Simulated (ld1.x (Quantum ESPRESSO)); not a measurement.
**Building the TM potential for einsteinium (PBE, scalar-relativistic).**

ld1.x (Quantum ESPRESSO) 7.5 was run on this input:

```
&input
   title='Es', zed=99., rel=1, dft='PBE', iswitch=3,
   config='[Rn] 5f10 6d1 7s1 7p1',
   nld=3, rlderiv=2.95, eminld=-7.0, emaxld=5.0, deld=0.02
 /
 &inputp
   pseudotype=2, tm=.true., lloc=-2, rcloc=2.65,
   nlcc=.true., new_core_ps=.true., rcore=1.30,
   file_pseudopw='Es.UPF', file_wfcaegen='ae.wfc', file_wfcncgen='nc.wfc', file_beta='beta', file_chi='chi'
 /
3
6S  1  0   2.00   0.00  1.95  1.95  0.0
6P  2  1   6.00   0.00  2.70  2.70  0.0
6D  3  2   1.00   0.00  2.10  2.10  0.0
 &test
   configts(1)='6s2 6p6 6d1 7s1 7p1'
 /
```

Command:

```bash
ld1.x < Es.in > Es.out
```

The program printed (shortened: banner, matrices, multipoles, cross overlaps and the repeated all-electron block are left out):

```
Program LD1 v.7.5
     --------------------------- All-electron run ----------------------------

     Es
     scalar relativistic calculation

     atomic number is 99.00
     dft =PBE   lsd =0 sic =0 latt =0  beta=0.20 tr2=1.0E-14
     Exchange-correlation= PBE
                           (   1   4   3   4   0   0   0)
     mesh =1297 r(mesh) =  99.97100 a.u. xmin = -7.00 dx = 0.01250
     1 Ry =  13.60569312 eV, c = 137.03599908

     n l     nl                  e(Ry)          e(Ha)          e(eV)
     1 0     1S 1( 2.00)    -10244.4619     -5122.2310   -139383.0053
     2 0     2S 1( 2.00)     -1971.7175      -985.8587    -26826.5826
     2 1     2P 1( 6.00)     -1588.1675      -794.0838    -21608.1203
     3 0     3S 1( 2.00)      -509.5674      -254.7837     -6933.0171
     3 1     3P 1( 6.00)      -405.0256      -202.5128     -5510.6539
     4 0     4S 1( 2.00)      -135.5664       -67.7832     -1844.4750
     4 1     4P 1( 6.00)      -101.5741       -50.7870     -1381.9859
     3 2     3D 1(10.00)      -325.2807      -162.6403     -4425.6693
     5 0     5S 1( 2.00)       -31.3935       -15.6968      -427.1305
     5 1     5P 1( 6.00)       -20.5420       -10.2710      -279.4880
     4 2     4D 1(10.00)       -71.1992       -35.5996      -968.7148
     6 0     6S 1( 2.00)        -4.6979        -2.3490       -63.9187
     5 2     5D 1(10.00)       -10.1900        -5.0950      -138.6426
     4 3     4F 1(14.00)       -40.2863       -20.1431      -548.1230
     6 1     6P 1( 6.00)        -2.1572        -1.0786       -29.3498
     5 3     5F 1(10.00)        -0.7885        -0.3943       -10.7286
     6 2     6D 1( 1.00)        -0.2171        -0.1085        -2.9534
     7 0     7S 1( 1.00)        -0.4277        -0.2138        -5.8187
     7 1     7P 1( 1.00)        -0.1343        -0.0672        -1.8273

     final scf error:  4.6E-16 reached in  36 iterations

     Etot =  -67661.350156 Ry,  -33830.675078 Ha, -920579.566509 eV

     Ekin =   82665.101599 Ry,   41332.550800 Ha, 1124716.004339 eV
     Encl = -174102.614665 Ry,  -87051.307332 Ha,-2368786.747038 eV
     Eh   =   24856.471661 Ry,   12428.235831 Ha,  338189.525542 eV
     Exc  =   -1080.308752 Ry,    -540.154376 Ha,  -14698.349352 eV

     normalization and overlap integrals

     s(1S/1S) =  1.000000  <r> =   0.0122  <r2> =    0.0002  r(max) =   0.0070
     s(2S/2S) =  1.000000  <r> =   0.0510  <r2> =    0.0031  r(max) =   0.0431
     s(2P/2P) =  1.000000  <r> =   0.0487  <r2> =    0.0029  r(max) =   0.0375
     s(3S/3S) =  1.000000  <r> =   0.1320  <r2> =    0.0200  r(max) =   0.1215
     s(3P/3P) =  1.000000  <r> =   0.1382  <r2> =    0.0222  r(max) =   0.1262
     s(4S/4S) =  1.000000  <r> =   0.2837  <r2> =    0.0908  r(max) =   0.2705
     s(4P/4P) =  1.000000  <r> =   0.3093  <r2> =    0.1086  r(max) =   0.2952
     s(3D/3D) =  1.000000  <r> =   0.1262  <r2> =    0.0186  r(max) =   0.1046
     s(5S/5S) =  1.000000  <r> =   0.5770  <r2> =    0.3721  r(max) =   0.5515
     s(5P/5P) =  1.000000  <r> =   0.6545  <r2> =    0.4806  r(max) =   0.6172
     s(4D/4D) =  1.000000  <r> =   0.3197  <r2> =    0.1175  r(max) =   0.2952
     s(6S/6S) =  1.000000  <r> =   1.2636  <r2> =    1.7845  r(max) =   1.1530
     s(5D/5D) =  1.000000  <r> =   0.7562  <r2> =    0.6491  r(max) =   0.6907
     s(4F/4F) =  1.000000  <r> =   0.3100  <r2> =    0.1117  r(max) =   0.2541
     s(6P/6P) =  1.000000  <r> =   1.5974  <r2> =    2.8778  r(max) =   1.4083
     s(5F/5F) =  1.000000  <r> =   1.1072  <r2> =    1.5034  r(max) =   0.8436
     s(6D/6D) =  1.000000  <r> =   2.9970  <r2> =   10.9562  r(max) =   2.1274
     s(7S/7S) =  1.000000  <r> =   3.5780  <r2> =   14.5112  r(max) =   3.0189
     s(7P/7P) =  1.000000  <r> =   5.4988  <r2> =   34.6943  r(max) =   4.5603

     ------------------------ End of All-electron run ------------------------

     --------------------- Generating NC pseudopotential ---------------------

      Generating local potential from pseudized AE potential:
      Matching radius rcloc =   2.6500
      Enforcing V''(0)=0 (lloc=-2)

      Local pseudo, rcloc= 2.664 Estimated cut-off energy=     4.58 Ry

      Computing core charge for nlcc:

       r > 1.31 : true rho core
      Core charge pseudized with two Bessel functions
      Integrated core pseudo-charge :  25.32

      Wfc   6S  rcut= 1.974  Using Troullier-Martins method

      Wfc   6P  rcut= 2.732  Using Troullier-Martins method

      Wfc   6D  rcut= 2.075  Using Troullier-Martins method

     ------------------- End of pseudopotential generation -------------------

     Computing logarithmic derivative in   2.96284
     Computing logarithmic derivative in   2.96284
     Computing the partial wave expansion
     R is outside the sphere for l=    0 j= 0.00
     R is outside the sphere for l=    1 j= 0.00
     R is outside the sphere for l=    2 j= 0.00

     ---------------------- Testing the pseudopotential ----------------------

     Es
     scalar relativistic calculation

     atomic number is 99.00   valence charge is 11.00
     dft =PBE   lsd =0 sic =0 latt =0  beta=0.20 tr2=1.0E-14
     mesh =1297 r(mesh) =  99.97100 xmin = -7.00 dx = 0.01250

     n l     nl             e AE (Ry)        e PS (Ry)    De AE-PS (Ry)
     1 0     6S   1( 2.00)       -4.69794       -4.69794       -0.00000
     2 1     6P   1( 6.00)       -2.15717       -2.15717       -0.00000
     3 2     6D   1( 1.00)       -0.21707       -0.21707       -0.00000
     2 0     7S   1( 1.00)       -0.42766       -0.40384       -0.02382  !
     3 1     7P   1( 1.00)       -0.13431       -0.13249       -0.00182

     eps = 3.2E-15  iter = 17

     Etot =  -67661.350156 Ry,  -33830.675078 Ha, -920579.566509 eV
     Etotps =  -129.933142 Ry,     -64.966571 Ha,   -1767.830462 eV

     Ekin =      19.001216 Ry,       9.500608 Ha,     258.524708 eV
     Encl =    -118.738666 Ry,     -59.369333 Ha,   -1615.521845 eV
     Ehrt =      55.157987 Ry,      27.578993 Ha,     750.462641 eV
     Ecxc =     -68.036532 Ry,     -34.018266 Ha,    -925.684170 eV
     (Ecc =     -52.928809 Ry,     -26.464404 Ha,    -720.133127 eV)
     Epseu=     -17.317148 Ry,      -8.658574 Ha,    -235.611796 eV

     ---------------------- End of pseudopotential test ----------------------
```

The potential misses its own reference levels by up to 0.3 eV. ld1.x takes every shell without a wave as core, so the model core holds the 7p, 7s electrons as well and exchange and correlation see them twice. This cancels in the reference configuration, but the file is broken for other ones, and its errors say nothing about a proper core correction.

Generation and configuration tests took about 2.1 s on one core of a shared server CPU.

Transferability test of the new file with ld1.x, input:

```
&input
   title='Es', zed=99., rel=1, dft='PBE', iswitch=2,
   config='[Rn] 5f10 6d1 7s1 7p1'
 /
 &test
   file_pseudo='Es.UPF', nconf=8,
   configts(1)='6s2 6p6 6d1 7s1 7p1',
   configts(2)='6s2 6p6 6d1 7s2 7p0',
   configts(3)='6s2 6p6 6d1 7s1 7p0',
   configts(4)='6s2 6p6 6d1 7s0 7p0',
   configts(5)='6s2 6p6 6d1.5 7s1.5 7p0',
   configts(6)='6s2 6p6 6d0 7s0 7p0',
   configts(7)='6s2 6p6 6d0 7s2 7p1',
   configts(8)='6s2 6p6 6d2 7s0 7p0'
 /
```

```bash
ld1.x < Es.test.in > Es.test.out
```

Pseudopotential blocks of its output, shortened (energy terms left out; the distinct warnings before each block abridged to one line each):

```
     ---------------------- Testing the pseudopotential ----------------------

     n l     nl             e AE (Ry)        e PS (Ry)    De AE-PS (Ry)
     1 0     6S   1( 2.00)       -4.69794       -4.69794       -0.00000
     2 1     6P   1( 6.00)       -2.15717       -2.15717       -0.00000
     3 2     6D   1( 1.00)       -0.21707       -0.21707       -0.00000
     2 0     7S   1( 1.00)       -0.42766       -0.40384       -0.02382  !
     3 1     7P   1( 1.00)       -0.13431       -0.13249       -0.00182

     eps = 4.2E-15  iter = 17

     Etot =  -67661.350156 Ry,  -33830.675078 Ha, -920579.566508 eV
     Etotps =  -129.933143 Ry,     -64.966571 Ha,   -1767.830464 eV

     ---------------------- End of pseudopotential test ----------------------

          ---------------------- Testing the pseudopotential ----------------------

     n l     nl             e AE (Ry)        e PS (Ry)    De AE-PS (Ry)
     1 0     6S   1( 2.00)       -4.57241       -4.57889        0.00648  !
     2 1     6P   1( 6.00)       -2.03292       -2.04178        0.00886  !
     3 2     6D   1( 1.00)       -0.12536       -0.13241        0.00705  !
     2 0     7S   1( 2.00)       -0.35142       -0.33462       -0.01680  !
     3 1     7P   1( 0.00)       -0.08103       -0.08851        0.00748  !

     eps = 4.9E-15  iter = 14

     Etot =  -67661.632099 Ry,  -33830.816049 Ha, -920583.402535 eV
     Etotps =  -130.192194 Ry,     -65.096097 Ha,   -1771.355037 eV
     dEtot_ae =      -0.281943 Ry
     dEtot_ps =      -0.259051 Ry,   Delta E=      -0.022891 Ry

     ---------------------- End of pseudopotential test ----------------------

          ---------------------- Testing the pseudopotential ----------------------

     n l     nl             e AE (Ry)        e PS (Ry)    De AE-PS (Ry)
     1 0     6S   1( 2.00)       -5.06043       -5.06813        0.00770  !
     2 1     6P   1( 6.00)       -2.52033       -2.52704        0.00671  !
     3 2     6D   1( 1.00)       -0.56287       -0.57216        0.00928  !
     2 0     7S   1( 1.00)       -0.75933       -0.74615       -0.01318  !
     3 1     7P   1( 0.00)       -0.40941       -0.42934        0.01993  !

     eps = 7.9E-15  iter = 24

     Etot =  -67661.082116 Ry,  -33830.541058 Ha, -920575.919637 eV
     Etotps =  -129.657056 Ry,     -64.828528 Ha,   -1764.074116 eV
     dEtot_ae =       0.268040 Ry
     dEtot_ps =       0.276087 Ry,   Delta E=      -0.008046 Ry

     ---------------------- End of pseudopotential test ----------------------

          ---------------------- Testing the pseudopotential ----------------------

     n l     nl             e AE (Ry)        e PS (Ry)    De AE-PS (Ry)
     1 0     6S   1( 2.00)       -5.63263       -5.64558        0.01295  !
     2 1     6P   1( 6.00)       -3.08814       -3.09529        0.00715  !
     3 2     6D   1( 1.00)       -1.07154       -1.08191        0.01038  !
     2 0     7S   1( 0.00)       -1.21969       -1.20869       -0.01100  !
     3 1     7P   1( 0.00)       -0.79237       -0.82571        0.03333  !

     eps = 3.0E-16  iter =  9

     Etot =  -67660.097251 Ry,  -33830.048625 Ha, -920562.519868 eV
     Etotps =  -128.683131 Ry,     -64.341566 Ha,   -1750.823191 eV
     dEtot_ae =       1.252905 Ry
     dEtot_ps =       1.250012 Ry,   Delta E=       0.002893 Ry

     ---------------------- End of pseudopotential test ----------------------

          ---------------------- Testing the pseudopotential ----------------------

     n l     nl             e AE (Ry)        e PS (Ry)    De AE-PS (Ry)
     1 0     6S   1( 2.00)       -4.54726       -4.54978        0.00253
     2 1     6P   1( 6.00)       -2.01055       -2.01459        0.00404
     3 2     6D   1( 1.50)       -0.11520       -0.12023        0.00502  !
     2 0     7S   1( 1.50)       -0.34446       -0.32779       -0.01667  !
     3 1     7P   1( 0.00)       -0.08072       -0.08787        0.00715  !

     eps = 8.9E-15  iter = 12

     Etot =  -67661.518397 Ry,  -33830.759198 Ha, -920581.855545 eV
     Etotps =  -130.089696 Ry,     -65.044848 Ha,   -1769.960487 eV
     dEtot_ae =      -0.168241 Ry
     dEtot_ps =      -0.156554 Ry,   Delta E=      -0.011687 Ry

     ---------------------- End of pseudopotential test ----------------------

          Warning: n=1, l=0 expected 0 nodes, found 1
     ---------------------- Testing the pseudopotential ----------------------

     n l     nl             e AE (Ry)        e PS (Ry)    De AE-PS (Ry)
     1 0     6S   1( 2.00)       -6.40609       -6.44426        0.03816  !
     2 1     6P   1( 6.00)       -3.84053       -3.86885        0.02833  !
     3 2     6D   1( 0.00)       -1.72349       -1.74631        0.02282  !
     2 0     7S   1( 0.00)       -1.78315       -1.77993       -0.00322
     3 1     7P   1( 0.00)       -1.25099       -1.31073        0.05974  !

     eps = 1.8E-15  iter =  9

     Etot =  -67658.706263 Ry,  -33829.353131 Ha, -920543.594507 eV
     Etotps =  -127.276136 Ry,     -63.638068 Ha,   -1731.680052 eV
     dEtot_ae =       2.643893 Ry
     dEtot_ps =       2.657006 Ry,   Delta E=      -0.013113 Ry

     ---------------------- End of pseudopotential test ----------------------

          ---------------------- Testing the pseudopotential ----------------------

     n l     nl             e AE (Ry)        e PS (Ry)    De AE-PS (Ry)
     1 0     6S   1( 2.00)       -4.77514       -4.78911        0.01397  !
     2 1     6P   1( 6.00)       -2.22642       -2.24198        0.01556  !
     3 2     6D   1( 0.00)       -0.25500       -0.26318        0.00818  !
     2 0     7S   1( 2.00)       -0.45337       -0.43053       -0.02284  !
     3 1     7P   1( 1.00)       -0.14175       -0.14035       -0.00140

     eps = 8.6E-15  iter = 27

     Etot =  -67661.554633 Ry,  -33830.777316 Ha, -920582.348557 eV
     Etotps =  -130.110699 Ry,     -65.055349 Ha,   -1770.246241 eV
     dEtot_ae =      -0.204477 Ry
     dEtot_ps =      -0.177556 Ry,   Delta E=      -0.026921 Ry

     ---------------------- End of pseudopotential test ----------------------

          ---------------------- Testing the pseudopotential ----------------------

     n l     nl             e AE (Ry)        e PS (Ry)    De AE-PS (Ry)
     1 0     6S   1( 2.00)       -4.97233       -4.97416        0.00183
     2 1     6P   1( 6.00)       -2.43965       -2.43851       -0.00114
     3 2     6D   1( 2.00)       -0.51215       -0.51910        0.00695  !
     2 0     7S   1( 0.00)       -0.72165       -0.71114       -0.01052  !
     3 1     7P   1( 0.00)       -0.38863       -0.41164        0.02301  !

     eps = 2.7E-15  iter = 10

     Etot =  -67660.879268 Ry,  -33830.439634 Ha, -920573.159755 eV
     Etotps =  -129.473639 Ry,     -64.736820 Ha,   -1761.578604 eV
     dEtot_ae =       0.470888 Ry
     dEtot_ps =       0.459503 Ry,   Delta E=       0.011384 Ry

     ---------------------- End of pseudopotential test ----------------------
```
